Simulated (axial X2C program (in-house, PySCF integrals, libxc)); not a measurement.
# Es: configurations by level of theory

Computed with an in-house all-electron X2C program for linear molecules (integrals from PySCF), basis dyall-v3z (cores contracted in-house), spin-free (one-electron X2C) and two-component (2c, atomic mean-field Coulomb and Gaunt terms). Energies in eV from the lowest row of each column (rows without correlated energies are left out; n/a marks j-coupled starts, which PBE0 does not hold); electrons by l are Mulliken totals of the Hartree–Fock solution, and PBE0 can relax to another configuration under the same block occupation. Coupled cluster uses truncated natural virtuals with an MP2 remainder. Frozen shells in the correlated columns: 5 s, 4 p, 3 d, 1 f.

Spin-free determinants:

```json
{"electrons by l": "s14 p30 d30 f25", "M_S, M_L": "3/2, 5", "HF": "0.00", "MP2": "0.00", "PBE0": "0.02"}
{"electrons by l": "s14 p30 d30 f25", "M_S, M_L": "3/2, 6", "HF": "0.05", "MP2": "0.02", "PBE0": "0.24"}
{"electrons by l": "s14 p30 d30 f25", "M_S, M_L": "3/2, 3", "HF": "0.37", "MP2": "0.28", "PBE0": "0.00"}
{"electrons by l": "s14 p30 d30 f25", "M_S, M_L": "3/2, 0", "HF": "0.92", "MP2": "0.68", "PBE0": "0.23"}
{"electrons by l": "s14 p30 d30 f25", "M_S, M_L": "3/2, 1", "HF": "1.05", "MP2": "0.77", "PBE0": "0.28"}
{"electrons by l": "s14 p30 d30 f25", "M_S, M_L": "3/2, 4", "HF": "1.09", "MP2": "0.79", "PBE0": "0.50"}
{"electrons by l": "s14 p30 d30 f25", "M_S, M_L": "3/2, 4", "HF": "1.30", "MP2": "0.95", "PBE0": "0.56"}
{"electrons by l": "s14 p30 d30 f25", "M_S, M_L": "3/2, 2", "HF": "1.33", "MP2": "1.01", "PBE0": "0.64"}
```

Two-component determinants:

```json
{"electrons by l": "s14 p30 d30 f25", "2M_J": "15", "HF": "0.00", "MP2": "0.00", "PBE0": "0.09"}
{"electrons by l": "s14 p30 d30 f25", "2M_J": "13", "HF": "0.05", "MP2": "0.06", "PBE0": "0.00"}
{"electrons by l": "s14 p30 d30 f25", "2M_J": "9", "HF": "0.53", "MP2": "0.44", "PBE0": "0.22"}
{"electrons by l": "s14 p30 d30 f25", "2M_J": "11", "HF": "0.99", "MP2": "0.74", "PBE0": "0.47"}
{"electrons by l": "s14 p30 d30 f25", "2M_J": "5", "HF": "1.15", "MP2": "0.87", "PBE0": "0.60"}
{"electrons by l": "s14 p30 d30 f25", "2M_J": "3", "HF": "1.14", "MP2": "0.89", "PBE0": "0.78"}
{"electrons by l": "s14 p30 d30 f25", "2M_J": "7", "HF": "1.18", "MP2": "0.93", "PBE0": "0.83"}
{"electrons by l": "s14 p30 d30 f25", "2M_J": "9", "HF": "1.36", "MP2": "1.04", "PBE0": "0.95"}
```

Tabulated ground level (NIST Atomic Spectra Database): J = 15/2; in such heavy atoms levels mix terms and configurations.

Single determinants need not be terms or J levels, so several rows can belong to one term; PBE0 has no current term and treats spin collinearly, and Hartree–Fock breaks spherical symmetry, which spreads rows that should be degenerate. The search is wide but not exhaustive and can miss a configuration; gaps between s and d configurations can be off by some tenths of an eV with this basis and core.

The run took 3.4 min on 1 thread of Arm Neoverse V1, with other jobs on the host.
